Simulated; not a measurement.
`C[SiH](N)[GeH2][NH2]` + `BN[SiH2]F` → `BN(C)[SiH2]F` + `N[SiH2][GeH2][NH2]`  (substitution at a C–Si bond)

Computed with an electronic-structure code on PBE0-D4/def2-TZVP structures; ΔE is electronic, products minus reactants. CCSD(T)/CBS is the MP2 limit (def2-TZVPP, def2-QZVPP) plus CCSD(T) − MP2 in def2-TZVPP, frozen cores. DFT in def2-TZVPP. B3LYP here is the variant with VWN-RPA as its local correlation; programs differ in this. For Ge outer-core shells are correlated without core-valence functions, which leaves a few kJ/mol of doubt a bond. Scalar relativity is left out up to krypton. Each species was taken in one conformer, which may not be the lowest.

`C[SiH](N)[GeH2][NH2]`:

```xyz
15

C     1.183   -1.726    0.942
Si   -0.155   -0.985   -0.131
N     0.480   -0.458   -1.643
Ge   -1.051    1.058    0.727
N    -0.625    2.305   -0.590
H     1.984   -1.007    1.126
H     0.773   -2.043    1.905
H     1.620   -2.607    0.462
H    -1.247   -2.006   -0.233
H     0.047    0.351   -2.066
H     0.816   -1.108   -2.335
H    -0.498    1.448    2.124
H    -2.589    1.092    0.826
H    -1.106    3.188   -0.477
H     0.367    2.499   -0.636
```

`BN[SiH2]F`:

Z-matrix (Å, degrees):
```
Si
N 1 1.727
F 1 1.598 2 110.7
H 1 1.480 2 109.5 3 -116.8
H 1 1.475 2 108.4 3 118.5
B 2 1.404 1 125.5 3 -100.6
H 2 1.011 1 117.4 3 78.3
H 6 1.197 2 118.6 1 -0.9
H 6 1.196 2 119.8 1 179.4
```

`BN(C)[SiH2]F`:

```xyz
12

B     0.364   -0.269    1.574
N     0.128    0.004    0.222
C     1.128    0.660   -0.619
Si   -1.378   -0.414   -0.528
F    -1.119   -1.509   -1.665
H    -0.483   -0.823    2.212
H     1.405    0.061    2.067
H     1.992    0.932   -0.014
H     1.460   -0.003   -1.422
H     0.722    1.568   -1.076
H    -2.294   -0.980    0.478
H    -1.926    0.772   -1.228
```

`N[SiH2][GeH2][NH2]`:

```xyz
12

N     0.695    0.507    1.831
Si    1.245   -0.244    0.374
Ge   -0.383    0.230   -1.312
N    -2.067   -0.434   -0.909
H     1.091    0.219    2.712
H     0.523    1.501    1.834
H     2.612    0.160   -0.084
H     1.297   -1.708    0.642
H     0.005   -0.373   -2.676
H    -0.550    1.757   -1.473
H    -2.367   -0.170    0.021
H    -2.100   -1.444   -0.959
```

```json
{"level": "PBE-D4", "ΔE (kcal/mol)": "19.5", "difference from CCSD(T)/CBS": "-0.9"}
{"level": "r2SCAN-D4", "ΔE (kcal/mol)": "20.6", "difference from CCSD(T)/CBS": "0.2"}
{"level": "PBE0-D4", "ΔE (kcal/mol)": "20.1", "difference from CCSD(T)/CBS": "-0.3"}
{"level": "B3LYP-D4", "ΔE (kcal/mol)": "19.7", "difference from CCSD(T)/CBS": "-0.7"}
{"level": "ωB97X-V", "ΔE (kcal/mol)": "19.6", "difference from CCSD(T)/CBS": "-0.8"}
{"level": "ωB97M-V", "ΔE (kcal/mol)": "20.8", "difference from CCSD(T)/CBS": "0.4"}
{"level": "B2PLYP", "ΔE (kcal/mol)": "19.9", "difference from CCSD(T)/CBS": "-0.5"}
{"level": "PBE", "ΔE (kcal/mol)": "19.2", "difference from CCSD(T)/CBS": "-1.2"}
{"level": "r2SCAN", "ΔE (kcal/mol)": "20.5", "difference from CCSD(T)/CBS": "0.1"}
{"level": "PBE0", "ΔE (kcal/mol)": "19.9", "difference from CCSD(T)/CBS": "-0.5"}
{"level": "B3LYP", "ΔE (kcal/mol)": "19.3", "difference from CCSD(T)/CBS": "-1.1"}
{"level": "HF/def2-TZVPP", "ΔE (kcal/mol)": "19.0", "difference from CCSD(T)/CBS": "-1.4"}
{"level": "MP2/def2-TZVPP", "ΔE (kcal/mol)": "20.8", "difference from CCSD(T)/CBS": "0.4"}
{"level": "SCS-MP2/def2-TZVPP", "ΔE (kcal/mol)": "19.5", "difference from CCSD(T)/CBS": "-0.9"}
{"level": "CCSD/def2-TZVPP", "ΔE (kcal/mol)": "19.7", "difference from CCSD(T)/CBS": "-0.7"}
{"level": "CCSD(T)/def2-TZVPP", "ΔE (kcal/mol)": "19.7", "difference from CCSD(T)/CBS": "-0.7"}
{"level": "HF/def2-QZVPP", "ΔE (kcal/mol)": "18.8", "difference from CCSD(T)/CBS": "-1.6"}
{"level": "MP2/def2-QZVPP", "ΔE (kcal/mol)": "21.1", "difference from CCSD(T)/CBS": "0.7"}
{"level": "SCS-MP2/def2-QZVPP", "ΔE (kcal/mol)": "19.9", "difference from CCSD(T)/CBS": "-0.5"}
{"level": "HF/CBS(def2)", "ΔE (kcal/mol)": "18.8", "difference from CCSD(T)/CBS": "-1.6"}
{"level": "MP2/CBS(def2)", "ΔE (kcal/mol)": "21.4", "difference from CCSD(T)/CBS": "1.0"}
{"level": "CCSD/CBS(def2)", "ΔE (kcal/mol)": "20.4", "difference from CCSD(T)/CBS": "0.0"}
{"level": "CCSD(T)/CBS", "ΔE (kcal/mol)": "20.4", "difference from CCSD(T)/CBS": "0"}
```

Largest T1 diagnostic among the species: 0.012.

CCSD(T)/CBS has its own doubt, a few kJ/mol and more with outer-core shells, so smaller differences from it don't rank the levels.

Wall times of runs on species here (9 to 15 atoms): PBE-D4/def2-TZVPP single point (4 runs), 2.2 to 3.6 s each on 2 to 4 threads, plus one NVIDIA H100 GPU for one of the runs; B3LYP-D4/def2-TZVPP single point (4 runs), 3.7 to 4.5 s each on 2 to 4 threads, plus one NVIDIA H100 GPU for one of the runs; wB97X-V/def2-TZVPP single point (4 runs), 6.5 to 8 s each on 2 to 4 threads, plus one NVIDIA H100 GPU for one of the runs; wB97M-V/def2-TZVPP single point (4 runs), 9 to 12 s each on 2 to 4 threads, plus one NVIDIA H100 GPU for one of the runs; PBE0-D4/def2-TZVP relaxation (4 runs), 29 to 73 s each on 2 to 4 threads, plus one NVIDIA H100 GPU for one of the runs; CCSD(T)/def2-TZVPP single point (4 runs), 12 s to 3.2 min each on 2 to 4 threads, plus one NVIDIA H100 GPU for one of the runs. They ran on various AMD EPYC and Arm Neoverse processors. The hosts and some GPUs were shared, so the times are rough. The program was a development build.
